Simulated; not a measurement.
Species: Yb3+. Configuration: [Xe] 4f13 (the NIST ground configuration).

Calculated with a radial shooting solver on a logarithmic mesh with Libxc functionals: scalar-relativistic Kohn-Sham, PBE, spin-polarised, spherical densities, point nucleus; open shells are filled with parallel spins first (spin-orbit coupling, left out, can overturn this in heavy ions).

Energy parts (hartree):
total: -14058.1453
kinetic: 15322.6390
electron-nucleus: -34526.4740
Hartree: 5437.4291
exchange-correlation: -291.7394

Orbitals (lengths in bohr, moments of r in powers of bohr; <r^-3> diverges for s and p1/2; r(90%) holds 90 % of the orbital's charge):
\begin{tabular}{lrrrrr}
orbital & occ. & eigenvalue (hartree) & <r^-3> & r(90%) & <r^4> \\ \hline
1s up & 1 & -2251.970 & - & 0.0357 & 7.550e-07 \\
1s down & 1 & -2251.970 & - & 0.0357 & 7.550e-07 \\
2s up & 1 & -382.5707 & - & 0.129 & 0.0001161 \\
2s down & 1 & -382.5702 & - & 0.129 & 0.0001161 \\
2p up & 3 & -337.2852 & 15980 & 0.121 & 0.00008919 \\
2p down & 3 & -337.2849 & 15980 & 0.121 & 0.00008919 \\
3s up & 1 & -87.22185 & - & 0.318 & 0.004342 \\
3s down & 1 & -87.20448 & - & 0.318 & 0.004340 \\
3p up & 3 & -73.57366 & 3484 & 0.323 & 0.004613 \\
3p down & 3 & -73.55626 & 3485 & 0.323 & 0.004610 \\
3d up & 5 & -56.96654 & 457.8 & 0.305 & 0.003598 \\
3d down & 5 & -56.95330 & 457.9 & 0.305 & 0.003595 \\
4s up & 1 & -18.18209 & - & 0.700 & 0.1047 \\
4s down & 1 & -18.14704 & - & 0.700 & 0.1048 \\
4p up & 3 & -13.69901 & 792.3 & 0.753 & 0.1392 \\
4p down & 3 & -13.66466 & 791.9 & 0.753 & 0.1393 \\
4d up & 5 & -7.80054 & 87.82 & 0.840 & 0.2141 \\
4d down & 5 & -7.76689 & 87.75 & 0.840 & 0.2146 \\
5s up & 1 & -3.15957 & - & 1.71 & 3.685 \\
5s down & 1 & -3.14411 & - & 1.71 & 3.716 \\
5p up & 3 & -2.10384 & 104.3 & 2.03 & 7.321 \\
5p down & 3 & -2.09284 & 103.5 & 2.04 & 7.402 \\
4f up & 7 & -1.33744 & 13.05 & 1.25 & 1.331 \\
4f down & 6 & -1.30721 & 12.97 & 1.26 & 1.389 \\
\end{tabular}

The highest occupied level is 4f down at -35.571 eV. Spin moment in Bohr magnetons: 1.

Run time: the calculation behind this needed 0.32 s of wall time on one thread (processor not recorded).
